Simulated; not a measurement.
One change: `FC1=CB1` becomes `COB1C=C1F`.

PBE0-D4/def2-TZVP geometries, multiplicity 1. Each molecule was computed in one conformer, which needn't be the lowest.

| property | `FC1=CB1` |
| --- | --- |
| HOMO energy (PBE0/def2-TZVPP) / eV | -8.62 |
| LUMO energy (ωB97M-V/def2-TZVPP) / eV | 1.75 |
| HOMO energy (ωB97M-V/def2-TZVPP) / eV | -10.93 |
| LUMO energy (B3LYP/def2-TZVPP) / eV | -0.49 |
| size of the dipole moment (PBE/def2-TZVPP) / D | 1.01 |
| HOMO–LUMO gap (PBE/def2-TZVPP) / eV | 5.83 |

Problem. What does the change do to each property? (An estimate is asked.)

Solution. Computed: 
| property | `COB1C=C1F` | shift |
| --- | --- | --- |
| HOMO energy (PBE0/def2-TZVPP) / eV | -8.04 | 0.58 |
| LUMO energy (ωB97M-V/def2-TZVPP) / eV | 2.07 | 0.32 |
| HOMO energy (ωB97M-V/def2-TZVPP) / eV | -10.32 | 0.61 |
| LUMO energy (B3LYP/def2-TZVPP) / eV | -0.06 | 0.43 |
| size of the dipole moment (PBE/def2-TZVPP) / D | 0.92 | -0.09 |
| HOMO–LUMO gap (PBE/def2-TZVPP) / eV | 5.70 | -0.13 |

With PBE0 the HOMO rises by 0.58 eV and the LUMO rises by 0.44 eV, so the gap narrows by about 0.14 eV. PBE moves the HOMO by 0.56 eV and ωB97M-V by 0.61 eV. Dipoles are sizes alone; their direction can turn.

B3LYP here is the variant with VWN-RPA as its local correlation; programs differ in this.

Positive LUMOs are unbound, so they and the gaps depend on the basis.

Wall times of runs on species here (6 to 10 atoms): B97M-V/def2-TZVPP single point, 1.6 s on 2 threads; PBE0-D4/def2-TZVPP single point (2 runs), 0.7 to 2.5 s each on 2 to 4 threads; PBE0-D4/def2-TZVP vibrational analysis, 20 s on 2 threads; PBE0-D4/def2-TZVP relaxation (2 runs), 4.6 to 41 s each on 2 to 4 threads. They ran on AMD EPYC 9R45 or Arm Neoverse V1. The hosts were shared, so the times are rough. The program was a development build.
